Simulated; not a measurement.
`O=C([SiH3])[SiH2]S`. Charge 0, multiplicity 1.

Cartesian coordinates in Å:
```
O 1.5726 0.7625 -0.1388
C 0.5471 0.1149 -0.1163
Si 0.5807 -1.7004 -0.7994
Si -1.0723 0.9062 0.6115
S -0.4987 2.8360 1.2610
H -0.8070 -2.2267 -0.8794
H 1.3765 -2.5176 0.1506
H 1.2148 -1.6867 -2.1398
H -2.1007 0.9120 -0.4634
H -1.5658 0.0260 1.7045
H 0.7528 2.5738 0.8096
```

Problem. List the harmonic frequencies (cm⁻¹, unscaled) at PBE0-D4/def2-TZVP. (An estimate is asked.)

Solution. Computed: 14i, 58, 112, 173, 258, 324, 341, 443, 469, 541, 587, 628, 712, 716, 805, 891, 916, 934, 936, 951, 1713, 2210, 2213, 2225, 2241, 2252, 2591.

Wall time of a run on this molecule: PBE0-D4/def2-TZVP vibrational analysis, 2 min. It ran on 4 threads of Intel Xeon Platinum 8488C. Shared host; development build.
